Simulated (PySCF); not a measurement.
C2H5O2, charge +1, singlet, at a GFN2-xTB geometry. Base run: SVWN5/STO-3G (PySCF).

The PySCF input:
```python
from pyscf import gto, scf, dft

mol = gto.Mole()
mol.atom = '''
    C    -0.050757    0.033126   -0.001070
    O     0.113774    1.304783   -0.057778
    O    -1.238776   -0.410557    0.027083
    H    -1.956955    0.256372    0.003296
    C     1.049036   -0.933844    0.032986
    H     2.030834   -0.468211    0.005402
    H     0.962746   -1.558152    0.926820
    H     0.949954   -1.633579   -0.801699
    H     1.023760    1.654069   -0.079754
'''
mol.basis = 'sto-3g'
mol.charge = 1
mol.spin = 0
mol.verbose = 3
mol.build()

mf = dft.RKS(mol)
mf.xc = 'lda,vwn'
mf.kernel()
```

Each row names what was changed in the base input (with any setting that the change needs).

```
change                                ΔE vs base (mEh)  grid points  electrons on the grid
------------------------------------  ----------------  -----------  ---------------------
base                                             0.000       105440               32.00000
grids.becke_scheme = stratmann                  -0.002       105440               32.00000
grids.atom_grid = (50, 194)                     -0.051        59248               32.00014
grids.prune = dft.gen_grid.sg1_prune            -0.037        47000               32.00010
grids.prune = off                                0.000       166104               32.00000
grids.level = 0                                -56.476         7448               32.00842
grids.atom_grid = (150, 974)                    -0.002       726904               32.00000
grids.level = 4                                 -0.002       192280               32.00000
grids.radi_method = gauss_chebyshev              0.000       103248               32.00000
grids.level = 5                                 -0.002       289616               32.00000
grids.level = 2                                  0.001        71696               32.00000
```
